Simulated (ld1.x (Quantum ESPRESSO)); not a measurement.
Logarithmic derivatives: americium (Am), TM

Am (Z = 95), norm-conserving Troullier–Martins (Kleinman–Bylander form), made with ld1.x (Quantum ESPRESSO) 7.5 (PBE, scalar-relativistic). Core [Xe] 4f14 5d10 5f7, reference 6s2 6p6 6d1 7s1 7p0. Waves: 6p (bound): rc 1.80 bohr; 6d (bound): rc 4.10 bohr; 6f channel at 0.15 Ry: rc 3.20 bohr; 6s (bound): rc 2.10 bohr. Local part: the s channel. Core correction: Bessel-smoothed model core inside 0.95 bohr.

Occupied shells without a wave of their own: 7s. They enter only through the test configuration that unscreens the potential, and ld1.x also counts them in the model core charge.

The phase is arctan(r·u′/u) with u = r·R(r), unwrapped; energies in Ry, scanned from -6 to 5 Ry. A pole is an energy at which the radial function vanishes at the test radius. The pseudo phase is shifted by a multiple of π to meet the all-electron one at the reference energy, and phase errors are pseudo minus all-electron; the curves can meet again beyond the range given. Levels narrower than the energy grid can be missing from the lists of poles. n/a: not evaluated, since a narrow level or a reset projector energy made the automatic matching unsafe.

```json
{"channel": "s", "radius (bohr)": "4.44", "reference energy (Ry)": "-3.70", "poles, all-electron": "0.22, 3.21", "poles, pseudo": "-0.00, 2.31", "unbroken range about the reference energy with phases within 0.05 rad": "below -0.7", "phase error 1 Ry above the reference energy (rad)": "-0.000"}
{"channel": "p", "radius (bohr)": "4.44", "reference energy (Ry)": "-1.65", "poles, all-electron": "1.01, 4.35", "poles, pseudo": "0.96, 3.93", "unbroken range about the reference energy with phases within 0.05 rad": "n/a", "phase error 1 Ry above the reference energy (rad)": "n/a"}
{"channel": "d", "radius (bohr)": "4.44", "reference energy (Ry)": "-0.07", "poles, all-electron": "0.16, 2.36", "poles, pseudo": "0.16, 2.40", "unbroken range about the reference energy with phases within 0.05 rad": "below 1.0", "phase error 1 Ry above the reference energy (rad)": "+0.036"}
{"channel": "f", "radius (bohr)": "4.44", "reference energy (Ry)": "0.15", "poles, all-electron": "-0.14, 1.70, 4.46", "poles, pseudo": "-0.40, 1.13, 3.60", "unbroken range about the reference energy with phases within 0.05 rad": "-0.1 to 0.4", "phase error 1 Ry above the reference energy (rad)": "-0.272"}
```

Note: ghost state, extra bound levels that the all-electron valence spectrum of the same l lacks: f at -5.6 eV. A true bound ghost makes a file unfit for plane-wave use. The potential misses its own reference levels by up to 0.9 eV. ld1.x takes every shell without a wave as core, so the model core holds the 7s electrons as well and exchange and correlation see them twice. This cancels in the reference configuration, but the file is broken for other ones, and its errors say nothing about a proper core correction.

Phases in the d channel:

| E (Ry) | all-electron | pseudo |
| --- | --- | --- |
| -6.00 | 1.478 | 1.478 |
| -5.48 | 1.474 | 1.474 |
| -4.96 | 1.469 | 1.469 |
| -4.44 | 1.463 | 1.463 |
| -3.92 | 1.456 | 1.456 |
| -3.40 | 1.448 | 1.448 |
| -2.88 | 1.437 | 1.437 |
| -2.36 | 1.422 | 1.422 |
| -1.84 | 1.402 | 1.402 |
| -1.32 | 1.369 | 1.369 |
| -0.80 | 1.302 | 1.303 |
| -0.28 | 0.959 | 0.959 |
| 0.24 | -1.643 | -1.642 |
| 0.76 | -2.044 | -2.033 |
| 1.28 | -4.152 | -4.115 |
| 1.80 | -4.594 | -4.586 |
| 2.32 | -4.706 | -4.700 |
| 2.84 | -4.782 | -4.774 |
| 3.36 | -4.890 | -4.877 |
| 3.88 | -5.412 | -5.351 |
| 4.40 | -7.526 | -7.541 |
| 4.92 | -7.740 | -7.753 |

The phases are scanned on a grid, which can step over a narrow ghost, so a range of agreement may be shorter than given.

Timing: the run behind this took 4.1 s (wall time) on one thread (processor not recorded).
